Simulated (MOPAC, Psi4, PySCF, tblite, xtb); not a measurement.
Dimer CH4 ··· CHF3 (SMILES C and FC(F)F) at R = 4.35 Å between the centres of mass, closest contact 2.66 Å (a random orientation, not optimised). Geometry in Å and degrees:

```
F
C 1 1.3403
F 2 1.3401 1 108.52
F 2 1.3402 3 108.50 1 117.73
H 2 1.0902 3 110.38 4 121.12
H 1 2.6569 2 164.65 5 130.03
C 6 1.0891 1 104.32 2 -126.24
H 7 1.0891 6 109.47 1 -137.28
H 7 1.0891 8 109.47 6 120.00
H 7 1.0891 8 109.47 6 -120.00
```

- GFN2-xTB (tblite)
- SAPT0/jun-cc-pVDZ, frozen core (Psi4)
- B3LYP/def2-TZVP, counterpoise-corrected (Psi4)
- B3LYP-D3(BJ)/def2-TZVP, counterpoise-corrected (Psi4)
- PBE/def2-TZVP, counterpoise-corrected (Psi4)
- PBE-D3(BJ)/def2-TZVP, counterpoise-corrected (Psi4)
- HF/aug-cc-pVDZ, counterpoise-corrected (Psi4)
- MP2/aug-cc-pVDZ = DF-MP2/aug-cc-pVDZ, frozen core, counterpoise-corrected (Psi4 1.11)
- SCS-MP2/aug-cc-pVDZ = DF-SCS-MP2/aug-cc-pVDZ, frozen core, counterpoise-corrected (Psi4)
- AM1, restricted, heats of formation (MOPAC)
- PM7, restricted, heats of formation (MOPAC)
- GFN1-xTB (xtb)
- RKS-B3LYP/6-31G* = PySCF with restricted B3LYP/6-31G*, spherical d, no counterpoise correction
- RKS-LDA (SVWN5)/6-31G* = restricted LDA (SVWN5)/6-31G*, spherical d, no counterpoise correction in PySCF
- RKS-B3LYP/3-21G = restricted B3LYP/3-21G, no counterpoise correction (PySCF 2.14.0)
- RHF/6-31G* = PySCF with restricted Hartree-Fock/6-31G*, spherical d, no counterpoise correction

Problem. What interaction energy does each level give?

Solution. 
```json
[
 {"method": "RKS-LDA (SVWN5)/6-31G*", "E_int / kcal/mol": "-1.44"},
 {"method": "RKS-B3LYP/3-21G", "E_int / kcal/mol": "-1.32"},
 {"method": "GFN1-xTB", "E_int / kcal/mol": "-0.34"},
 {"method": "RKS-B3LYP/6-31G*", "E_int / kcal/mol": "-0.31"},
 {"method": "PBE-D3(BJ)/def2-TZVP", "E_int / kcal/mol": "-0.05"},
 {"method": "AM1", "E_int / kcal/mol": "-0.02"},
 {"method": "GFN2-xTB", "E_int / kcal/mol": "0.09"},
 {"method": "B3LYP-D3(BJ)/def2-TZVP", "E_int / kcal/mol": "0.13"},
 {"method": "MP2/aug-cc-pVDZ", "E_int / kcal/mol": "0.18"},
 {"method": "PM7", "E_int / kcal/mol": "0.29"},
 {"method": "PBE/def2-TZVP", "E_int / kcal/mol": "0.37"},
 {"method": "SCS-MP2/aug-cc-pVDZ", "E_int / kcal/mol": "0.37"},
 {"method": "SAPT0/jun-cc-pVDZ", "E_int / kcal/mol": "0.39"},
 {"method": "RHF/6-31G*", "E_int / kcal/mol": "0.47"},
 {"method": "B3LYP/def2-TZVP", "E_int / kcal/mol": "0.74"},
 {"method": "HF/aug-cc-pVDZ", "E_int / kcal/mol": "1.02"}
]
```
